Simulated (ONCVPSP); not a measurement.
# Pseudopotential generation for rhenium (Re): ONCV, PBE, scalar-relativistic.

```json
{
 "Element": "rhenium",
 "Generator": "ONCVPSP 4.0.1",
 "Type": "optimised norm-conserving Vanderbilt (ONCV)",
 "Functional": "PBE",
 "Relativity": "scalar-relativistic",
 "Frozen core": "[Kr] 4d10 4f14",
 "Valence charge": "15",
 "Reference configuration": "5s2 5p6 5d5 6s2",
 "Partial waves": "5s+6s: rc 0.45 bohr, ncon 3, nbas 7, qcut 34.1 1/bohr, 2 projectors; 5p: rc 1.95 bohr, ncon 4, nbas 9, qcut 5.5 1/bohr, 2 projectors, debl 3.4 Ha; 5d: rc 2.55 bohr, ncon 4, nbas 8, qcut 7.3 1/bohr, 1 projector",
 "Local potential": "polynomial inside 0.40 bohr (lpopt 1, dvloc0 2 Ha)",
 "Core correction": "Teter function, fcfact 5, rcfact 1"
}
```

All-electron outer shells of the reference configuration (PBE, scalar-relativistic, ld1.x):

```json
{"shell": "5s", "level (eV)": "-85.25", "outermost node (bohr)": "0.52", "outermost maximum (bohr)": "0.93"}
{"shell": "5p", "level (eV)": "-47.01", "outermost node (bohr)": "0.56", "outermost maximum (bohr)": "1.06"}
{"shell": "4f", "level (eV)": "-42.31", "outermost node (bohr)": "–", "outermost maximum (bohr)": "0.41"}
{"shell": "6s", "level (eV)": "-5.94", "outermost node (bohr)": "1.24", "outermost maximum (bohr)": "2.57"}
{"shell": "5d", "level (eV)": "-5.37", "outermost node (bohr)": "0.62", "outermost maximum (bohr)": "1.41"}
```

**Question.** Does the generator finish with these settings?

**Answer.** No. ONCVPSP 4.0.1 stopped with "ERROR pspot: first pseudo wave function has node, program will stop": the optimised pseudo-wave of the first projector has a node, so the radial equation cannot be inverted for a potential. The 5s radius of 0.45 bohr lies inside the outermost node of the all-electron wave at 0.52 bohr. It happened in the s channel.

The ONCVPSP run behind this lasted 0.34 s of wall time on one thread (processor not recorded).
